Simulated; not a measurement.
`C=C[N]([GeH3])[SiH2]Cl` + `BCBF` → `FB[CH2][GeH3]` + `BN(C=C)[SiH2]Cl`  (redistribution)

Calculated with an electronic-structure code (gas phase, PBE0-D4/def2-TZVP geometries, no zero-point term in ΔE). CCSD(T)/CBS is the MP2 limit (def2-TZVPP, def2-QZVPP) plus CCSD(T) − MP2 in def2-TZVPP, frozen cores. Functionals use def2-TZVPP. For Ge outer-core shells are correlated without core-valence functions, which leaves a few kJ/mol of doubt a bond. Scalar relativity is left out up to krypton. One conformer a species, not always the lowest.

```json
{"level": "PBE-D4", "ΔE (kcal/mol)": "-24.1"}
{"level": "PBE0-D4", "ΔE (kcal/mol)": "-24.1"}
{"level": "PBE0", "ΔE (kcal/mol)": "-24.4"}
{"level": "CCSD/CBS(def2)", "ΔE (kcal/mol)": "-23.9"}
```

What does CCSD(T)/CBS give? (Best estimate.)

The calculation gave: -24.1 kcal/mol. The listed levels differ from it by 0.0, 0.0, -0.3, 0.2 kcal/mol.

Largest T1 diagnostic among the species: 0.013.

In def2-TZVPP, CCSD(T) changes the Hartree–Fock value by −1.3 kcal/mol (the triples alone add −0.1 kcal/mol) and MP2 changes it by −1.0 kcal/mol.

CCSD(T)/CBS has its own doubt, a few kJ/mol and more with outer-core shells, so smaller differences from it don't rank the levels.

Wall-clock times of runs on species here: PBE0-D4/def2-TZVP vibrational analysis (3 runs), 83 s to 3.5 min each. They ran on 2 to 4 threads of various AMD EPYC, Arm Neoverse and Intel Xeon processors. Shared hosts; development build.
